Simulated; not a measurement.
The numbers below are computed, except where a source is named.
Fm, 100 electrons, occupied as [Rn] 5f12 7s2 (the NIST ground configuration). Code: a radial shooting solver on a logarithmic mesh with Libxc functionals. Model: scalar-relativistic Kohn-Sham, LDA (Slater exchange, VWN5 correlation), spin-unpolarised, spherical densities, finite nucleus; Fermi nuclear charge, rms radius 5.89 fm (estimated from 0.836 A^(1/3) + 0.57 fm); hard spherical wall at 3 bohr.

Unscreened Slater integrals over Kohn-Sham orbitals (hartree). Empty in this configuration: 6d.

integral,value
"F0(7s,7s)",0.47066
"F0(7s,5f)",0.56159
"G3(7s,5f)",0.069162
"F0(7s,6p)",0.51100
"G1(7s,6p)",0.091432
"F0(7s,6s)",0.54076
"G0(7s,6s)",0.048732
"F0(7s,6d)",0.48247
"G2(7s,6d)",0.16256
"F0(5f,5f)",0.83257
"F2(5f,5f)",0.41049
"F4(5f,5f)",0.26660
"F6(5f,5f)",0.19518
"F0(5f,6p)",0.66067
"F2(5f,6p)",0.29320
"G2(5f,6p)",0.19333
"G4(5f,6p)",0.14301
"F0(5f,6s)",0.75494
"G3(5f,6s)",0.23680
"F0(5f,6d)",0.57922
"F2(5f,6d)",0.22411
"F4(5f,6d)",0.12726
"G1(5f,6d)",0.12722
"G3(5f,6d)",0.10308
"G5(5f,6d)",0.080018
"F0(6p,6p)",0.58834
"F2(6p,6p)",0.33076
"F0(6p,6s)",0.63662
"G1(6p,6s)",0.39628
"F0(6p,6d)",0.53670
"F2(6p,6d)",0.29502
"G1(6p,6d)",0.33970
"G3(6p,6d)",0.22317
"F0(6s,6s)",0.71093
"F0(6s,6d)",0.56500
"G2(6s,6d)",0.18277
"F0(6d,6d)",0.50393
"F2(6d,6d)",0.29804
"F4(6d,6d)",0.21223

Derived for the open shells (J is the average intra-shell exchange parameter used in DFT+U). 5f: F4/F2 = 0.649, F6/F2 = 0.475, J = (286 F2 + 195 F4 + 250 F6)/6435 = 0.03391 hartree.

The run behind this took 0.24 s (wall time) on one thread (processor not recorded).
